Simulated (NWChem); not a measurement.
```json
[
 {"": "A", "SMILES": "[Cl][GeH3]", "formula": "GeH3Cl", "geometry optimised at": "B3LYP/6-31G* (spherical d)"},
 {"": "B", "SMILES": "[F][Be][Cl]", "formula": "BeClF", "geometry optimised at": "B3LYP/6-31G* (spherical d)"},
 {"": "C", "SMILES": "[OH][Sn][Cl]", "formula": "SnHOCl, singlet", "geometry optimised at": "PBE0/def2-SVP"},
 {"": "D", "SMILES": "[CH3][GaH][F]", "formula": "CH4FGa", "geometry optimised at": "PBE0/def2-SVP"}
]
```

Problem. Rank by lowest singlet excitation energy, lowest first, as NWChem gives it at PBE0/def2-SVPD, full TDDFT; def2 core potentials past Kr. Flexible species stand in one conformer each, which need not be the lowest.

Solution. C (4.28 eV), D (5.77 eV), A (6.59 eV), B (7.88 eV)
